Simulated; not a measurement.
These are the eigenvalues of the occupied orbitals of an atom or ion with whole-number occupations (Ry). Method: scalar-relativistic Kohn-Sham, PBE, spin-polarised, spherical densities, finite nucleus; Fermi nuclear charge, rms radius of each element as measured or else 0.836 A^(1/3) + 0.57 fm; computed with a radial shooting solver on a logarithmic mesh with Libxc functionals.

orbital  eigenvalue
1s up     -10988.33
1s down   -10987.73
2s up     -2522.086
2s down   -2520.177
2p up     -2125.790
2p down   -2123.932
3s up     -970.4591
3s down   -967.1127
3p up     -858.4797
3p down   -855.2407
3d up     -785.9680
4s up     -501.3818

Which element is it, and in what charge state? The configuration may be excited. Open shells, if any, are filled with parallel spins first.

Answer. Z = 100, fermium, charge +79: Fm79+ in [Ne] 3s2 3p5 3d3 4s1. The list shows which subshells hold electrons but not how many an open one holds; the 1s level, -5494.2 hartree, gives Z - s = 104.8 by -(Z - s)^2/2, which with screening and relativity narrows Z to a few neighbours, and the depths of the outer levels then fix element, charge and occupations together.

Cost: the calculation behind this took 0.16 s (wall time) on one thread (processor not recorded).
